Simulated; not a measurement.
Trial structure: H5Si3 (charge -1), drawn as [H]/[Si-]=[SiH]\[SiH3].

```xyz
8

Si     0.8232    -0.7536    -0.2173
Si    -1.2634     0.0102     0.0036
Si     2.3908     0.4816     0.1374
H      1.0589    -2.1483    -0.6188
H     -2.2149    -1.0672    -0.3060
H     -1.4703     0.4691     1.3851
H     -1.4715     1.1332    -0.9225
H      2.1473     1.8751     0.5385
```
Charge -1, spin multiplicity 1.

Task: Describe the outcome of relaxing it with B3LYP (VWN5)-D3(BJ)/def2-TZVPD, restricted as run.

Result: After 9 energy evaluations the energy has fallen by 20.4 kcal/mol and the intended bonds are there. The end point (Cs): first-order saddle, 110i cm⁻¹. The lowest imaginary mode moves mainly H5, H7, H6, H4, H8. The symmetry of the start probably held the run here.
Pushed off the saddle, the structure relaxes by a further 0.80 kcal/mol and now the bonds are those of the previous point (now against before: another conformation, H–Si–Si–Si torsions 0/120° against 0/60/180°). The end point (Cs): minimum.

Final geometry:
Bonds (Å): Si1–Si2 2.326, Si1–Si3 2.205, Si1–H4 1.503, Si2–H5 1.503, Si2–H6 1.503, Si2–H7 1.493, Si3–H8 1.535; angles (°): Si2–Si1–Si3 128.9, Si2–Si1–H4 107.2, Si3–Si1–H4 123.9, Si1–Si2–H5 116.0, Si1–Si2–H6 116.0, Si1–Si2–H7 110.9, H5–Si2–H6 102.7, H5–Si2–H7 105.0, H6–Si2–H7 105.0, Si1–Si3–H8 90.2.

Another start of this set ends 3.96 kcal/mol lower at this level ([SiH-]1[SiH2][SiH2]1; Cs). Bonds are judged by distance (1.2 times the sum of covalent radii, 1.32 for bridging hydrogen, 1.5 where pieces are held stiffly; atoms across a flat four-ring of two O, N, S or halogen bridges, and doubly bridged s-block atoms, are not joined).
